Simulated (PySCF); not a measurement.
**UHF on At⁺ (astatine, charge +1)**

Configuration: [Xe] 4f14 5d10 6s2 6p4, high-spin 3P determinant. Computed with PySCF 2.14 in aug-cc-pVDZ-PP with ECP60MDF (5s4p3d, 32 functions), with scalar relativity through the core potential.

```
Total energy                                                  : -261.022562 hartree
One-electron energy                                           : -446.4051 hartree
Hartree (Coulomb) energy                                      : 203.4956 hartree
Exchange energy                                               : -18.1131 hartree
⟨S²⟩                                                          : 2.0059
⟨L²⟩                                                          : 2.015
Sum of ⟨r⟩                                                    : 32.36 bohr
Sum of ⟨r²⟩                                                   : 58.13 bohr²
Traceless quadrupole moment −½Σ⟨3z² − r²⟩ along its main axis : -3.04 e·bohr²
Time after the integrals                                      : 0.11 s of wall time on 1 thread of Intel(R) Xeon(R) Platinum 8375C CPU @ 2.90GHz (shared host)
```

| shell | electrons | mean orbital energy (hartree) | spread (hartree) | rms radius, mean of both spins (bohr) |
| --- | --- | --- | --- | --- |
| 5s α | 1 | -8.15103 | 0 | 0.851 |
| 5s β | 1 | -8.13319 | 0 | 0.851 |
| 5p α | 3 | -5.43920 | 0.02701 | 0.960 |
| 5p β | 3 | -5.42455 | 0.00908 | 0.960 |
| 5d α | 5 | -2.16116 | 0.03105 | 1.20 |
| 5d β | 5 | -2.14511 | 0.01856 | 1.20 |
| 6s α | 1 | -1.32086 | 0 | 2.09 |
| 6s β | 1 | -1.15110 | 0 | 2.09 |
| 6p α | 3 | -0.71031 | 0.05508 | 2.65 |
| 6p β | 1 | -0.63037 | 0 | 2.65 |

Energies and moments cover only the electrons outside the core potential. Spin-orbit coupling is strong in this species (close to jj coupling), so the high-spin LS determinant is a model state, not a physical level.
